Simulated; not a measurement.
Results of a calculation; reference values are marked as such.
All-electron atom: Hs in [Rn] 5f14 6d6 7s2. Level of theory: scalar-relativistic Kohn-Sham, PBE, spin-unpolarised, spherical densities, point nucleus (a radial shooting solver on a logarithmic mesh with Libxc functionals).

Radial electron density D(r) = 4 pi r^2 rho(r):

```
   r/bohr * D(r) (the largest magnitude, 224, reaches the edge; | marks zero)
  0.00102 |             *
 0.001197 |                *
 0.001393 |                  *
 0.001635 |                     *
 0.001903 |                        *
 0.002233 |                           *
   0.0026 |                              *
 0.003051 |                                 *
 0.003581 |                                    *
 0.004168 |                                      *
 0.004892 |                                        *
 0.005695 |                                        *
 0.006683 |                                        *
 0.007842 |                                      *
  0.00913 |                                     *
  0.01071 |                                   *
  0.01247 |                                  *
  0.01464 |                                  *
  0.01718 |                                     *
     0.02 |                                         *
  0.02347 |                                               *
  0.02732 |                                                   *
  0.03206 |                                                      *
  0.03732 |                                                     *
   0.0438 |                                                 *
  0.05139 |                                            *
  0.05983 |                                          *
  0.07021 |                                              *
  0.08174 |                                                   *
  0.09592 |                                                      *
   0.1126 |                                                  *
    0.131 |                                          *
   0.1538 |                                    *
    0.179 |                                    *
   0.2101 |                                        *
   0.2446 |                                        *
    0.287 |                                *
   0.3368 |                      *
   0.3921 |                *
   0.4601 |               *
   0.5357 |                *
   0.6286 |              *
   0.7377 |           *
   0.8588 |        *
    1.008 |     *
    1.173 |    *
    1.377 |  *
    1.616 | *
    1.881 | *
    2.207 |*
     2.57 |*
    3.016 *
    3.511 *
     4.12 *
    4.835 *
    5.628 *
    6.605 *
    7.689 *
    9.023 *
```

D(r) has 5 maxima, at r = 0.00579, 0.0328, 0.0952, 0.226, 0.523 bohr, and minima at 0.0131, 0.0584, 0.164, 0.439 bohr, inside which lie 1.79, 10.55, 30.36, 63.01 electrons.

Run time: the run behind this took 0.21 s (wall time) on one thread (processor not recorded).
